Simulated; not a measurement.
Results of a calculation; reference values are marked as such.
Species: the actinium ion Ac4+. Configuration: [Hg] 6p5. Level of theory: scalar-relativistic Kohn-Sham, AM05, spin-polarised, spherical densities, point nucleus; open shells are filled with parallel spins first (a radial shooting solver on a logarithmic mesh with Libxc functionals).

X-ray form factor f0, the Fourier transform of the density (f0(0) = 85):

| sin(theta)/lambda (1/angstrom) | f0 (electrons) |
|---|---|
| 0.05 | 84.160 |
| 0.1 | 81.809 |
| 0.15 | 78.385 |
| 0.2 | 74.412 |
| 0.25 | 70.336 |
| 0.3 | 66.434 |
| 0.4 | 59.513 |
| 0.5 | 53.638 |
| 0.6 | 48.525 |
| 0.8 | 40.168 |
| 1 | 33.848 |
| 1.25 | 27.734 |
| 1.5 | 22.938 |
| 2 | 16.785 |

Cost: the calculation behind this took 0.77 s of wall time on one thread (processor not recorded).
